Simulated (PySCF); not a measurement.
Geometry:
| atom | x (Å) | y (Å) | z (Å) |
| --- | --- | --- | --- |
| C1 | 3.276 | -0.737 | -0.169 |
| C2 | 2.146 | -0.469 | -0.482 |
| Si3 | 0.404 | -0.056 | -0.953 |
| C4 | -0.851 | -1.230 | -0.119 |
| C5 | -1.642 | -0.335 | 0.789 |
| C6 | -1.351 | 0.954 | 0.835 |
| C7 | -0.238 | 1.483 | -0.020 |
| H8 | 4.264 | -0.972 | 0.105 |
| H9 | 0.292 | 0.026 | -2.415 |
| H10 | -0.377 | -2.025 | 0.461 |
| H11 | -1.518 | -1.724 | -0.828 |
| H12 | -2.431 | -0.775 | 1.383 |
| H13 | -1.884 | 1.647 | 1.471 |
| H14 | 0.520 | 1.958 | 0.605 |
| H15 | -0.616 | 2.263 | -0.685 |

Geometry: GFN2-xTB; GIAO absolute shieldings from PySCF, gas phase, non-relativistic, averaged over equivalent atoms.

At B3LYP/pcSseg-1 (166 basis functions, of the order of 50 core-seconds):
```json
{"atoms": "C5/C6", "σ (ppm)": "43.3"}
{"atoms": "C1", "σ (ppm)": "80.6"}
{"atoms": "C2", "σ (ppm)": "92.9"}
{"atoms": "C4/C7", "σ (ppm)": "159.3"}
{"atoms": "Si3", "σ (ppm)": "369.9"}
{"atoms": "H12/H13", "σ (ppm)": "25.80"}
{"atoms": "H9", "σ (ppm)": "27.10"}
{"atoms": "H8", "σ (ppm)": "29.96"}
{"atoms": "H10/H14", "σ (ppm)": "29.96"}
{"atoms": "H11/H15", "σ (ppm)": "30.02"}
```

Predict the values at PBE0/aug-cc-pVDZ on the same geometry.

## Answers


```
  atoms  σ at PBE0/aug-cc-pVDZ  change
  C5/C6                   67.5   +24.2
     C1                  105.1   +24.5
     C2                  113.8   +20.9
  C4/C7                  176.2   +16.9
    Si3                  443.8   +73.9
H12/H13                  25.51   -0.29
     H9                  26.76   -0.34
     H8                  29.92   -0.04
H10/H14                  29.90   -0.06
H11/H15                  29.91   -0.11
```

The largest change is at Si3 (silicon bonded to 3 C, H, in a 5-membered ring). Cost: 237 basis functions, 71 s wall time on 1 thread of an Arm Neoverse N1, shared host. The order of the carbon signals is the same at both levels.
